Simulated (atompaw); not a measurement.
## What the settings do to the PAW (atompaw) potential of Ca (Z = 20)

Base potential:

```
Element                 : calcium
Generator               : atompaw 4.2.0.5
Type                    : PAW
Functional              : PBE
Relativity              : scalar-relativistic
Frozen core             : [Ne] 3s2
Valence charge          : 8
Reference configuration : 3p6 3d0 4s2 4p0
Partial waves           : 4s (bound): rc 2.80 bohr; 4s channel at 0.05 Ry: rc 2.70 bohr; 3p (bound): rc 1.40 bohr; 4p (bound, empty): rc 1.90 bohr; 3d (bound, empty): rc 2.80 bohr; 3d channel at 3 Ry: rc 2.80 bohr
Local potential         : bessel scheme, radius 2.10 bohr
Core correction         : smooth core density matched at 1.90 bohr
Augmentation charge     : gaussian compensation charge, radius 2.15 bohr; PAW radius 2.80 bohr; waves and projectors: custom rrkj gramschmidtortho
```

All-electron outer shells of the reference configuration (PBE, scalar-relativistic, ld1.x):

```
shell  level (eV)  outermost node (bohr)  outermost maximum (bohr)
   2p     -334.74                      –                      0.25
   3s      -47.09                   0.45                      0.99
   3p      -28.01                   0.42                      1.04
   4s       -3.77                   1.43                      3.42
   3d       -1.95                      –                      1.27
   4p       -1.40                   1.63                      4.39
```

Cutoffs, loose and tight: the cutoffs (Ry, on a coarse ladder) from which the occupation-weighted sum of valence levels, in a spherical-Bessel basis at the reference potential, stays within 10 and 1 mRy of its value at 400 Ry. They see the waves, projectors and local potential, not the compensation charge or the core. A dash means not determined.

A true bound ghost makes a file unfit for plane-wave use even where its test errors are small: the radial tests pick states by their node count and pass the ghost by.

| change | outcome | cutoff, loose | cutoff, tight | bound ghosts |
| --- | --- | --- | --- | --- |
| base | generated, no UPF (negative core plus compensation charge) | 35 Ry | 70 Ry | none |
| core correction smooth core density matched at 2.74 bohr | generated, no UPF (negative core plus compensation charge) | 35 Ry | 70 Ry | none |
| wave 4s channel at 0.05 Ry: rc 2.70 bohr becomes 4s channel at 6.49 Ry: rc 2.70 bohr | generated, no UPF (negative core plus compensation charge) | 35 Ry | 70 Ry | none |
| functional LDA (PW92) | generated, no UPF (negative core plus compensation charge) | 35 Ry | 70 Ry | none |
| augmentation gaussian compensation charge, radius 2.15 bohr; PAW radius 2.80 bohr; waves and projectors: custom polynom gramschmidtortho | generated | 30 Ry | 55 Ry | s |
| augmentation sinc compensation charge, radius 2.15 bohr; PAW radius 2.80 bohr; waves and projectors: custom rrkj gramschmidtortho | generated | 35 Ry | 70 Ry | none |

Task: What comes out with this change to the base: waves 4s (bound); 4s channel at 0.05 Ry; 3p (bound); 4p (bound); 3d (bound); 3d channel at 3 Ry; augmentation gaussian compensation charge, radius 2.15 bohr; PAW radius 2.80 bohr; waves and projectors: bloechl?

Result: outcome: failed: atompaw: The overlap operator has at least one negative eigenvalue!. Cause: the overlap operator built from these waves and projectors is not positive definite.

Cost: 7 timed runs behind this (1 unconverged or failed) lasted 11 to 16 s of wall time each (median 12 s), on one thread (processor not recorded).
